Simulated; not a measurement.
The gradient vanishes at this geometry of BaH2.

```xyz
3

Ba     0.0000     0.0000     0.0000
H      0.0000     0.0000     2.3928
H      0.0000     0.0000    -2.3928
```
Charge 0, spin multiplicity 1.

Q: A frequency calculation with PBE-D3(BJ)/def2-TZVP with def2 ECPs, restricted as run follows. What does it show?

A: Saddle of order 2, 463i, 463i cm⁻¹. Harmonic wavenumbers (cm⁻¹): 463i, 463i, 872, 1094. The lowest imaginary mode moves mainly H2, H3. Stepping along it and relaxing lowers the energy by 0.55 eV: the bonds are kept, in a shape that is bent, 110° (that point against this one: Ba–H 2.26 against 2.39 Å; sorted bond angles differing by up to 70°), and the point group is then C2v (minimum). The finite-difference Hessian keeps the D3 coordination weights fixed.
